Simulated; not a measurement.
Db2+, configuration [Rn] 5f14 6d2 7s1. Method: Dirac Kohn-Sham, LDA (Slater exchange, Perdew-Wang correlation), spin-unpolarised, spherical densities, finite nucleus; open shells fill j = l - 1/2 first; Fermi nuclear charge, rms radius 5.96 fm (estimated from 0.836 A^(1/3) + 0.57 fm); computed with a radial shooting solver on a logarithmic mesh with Libxc functionals.

Spin-orbit splittings of the eigenvalues, e(l+1/2) - e(l-1/2), with zeta = 2 splitting/(2l+1) and mean radii in bohr:

shell	occ.	splitting (eV)	zeta (eV)	<r> j=l-1/2	<r> j=l+1/2
2p	6	7563	5042	0.03593	0.04810
3p	6	1801	1201	0.1112	0.1329
3d	10	331.8	132.7	0.1136	0.1197
4p	6	499.8	333.2	0.2532	0.2939
4d	10	85.87	34.35	0.2863	0.2976
4f	14	24.53	7.009	0.2782	0.2835
5p	6	135.9	90.62	0.5279	0.6119
5d	10	19.79	7.918	0.6597	0.6872
5f	14	3.346	0.9561	0.8876	0.9140
6p	6	22.90	15.26	1.218	1.479
6d	2	1.488	0.5952	2.100	2.228
6f	0	0.02461	0.007031	5.792	5.841
7p	0	2.820	1.880	3.241	3.806
7d	0	0.2536	0.1014	5.608	5.820

The run behind this needed 0.26 s of wall time on one thread (processor not recorded).
